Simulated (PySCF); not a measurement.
Fine-structure interval of Rf⁶⁷⁺ by level of theory

Rf⁶⁷⁺ [Kr] 4d1 [4d3/2^1, M_J = 3/2] → Rf⁶⁷⁺ [Kr] 4d1 [4d5/2^1, M_J = 5/2], as a difference of total energies. Calculation: PySCF 2.14, in an even-tempered Gaussian basis (15 s from 13 bohr⁻², ratio 2.8; 14 p from 17 bohr⁻², ratio 2.8; 9 d from 17 bohr⁻², ratio 2.8; 3 f from 61 bohr⁻², ratio 3); the two-component X2C-1e Hamiltonian. Correlated levels: [Ar] 3d10 frozen; the 88 highest virtual spinors dropped. "Screened" scales the spin-orbit matrix elements by Boettger's factors to mimic the two-electron term; Breit and QED terms are absent.

```json
{"method": "GHF (screened spin-orbit)", "fine-structure interval (cm⁻¹)": "936930"}
{"method": "GMP2 (screened spin-orbit)", "fine-structure interval (cm⁻¹)": "938870"}
{"method": "GHF (bare spin-orbit)", "fine-structure interval (cm⁻¹)": "1038800"}
```
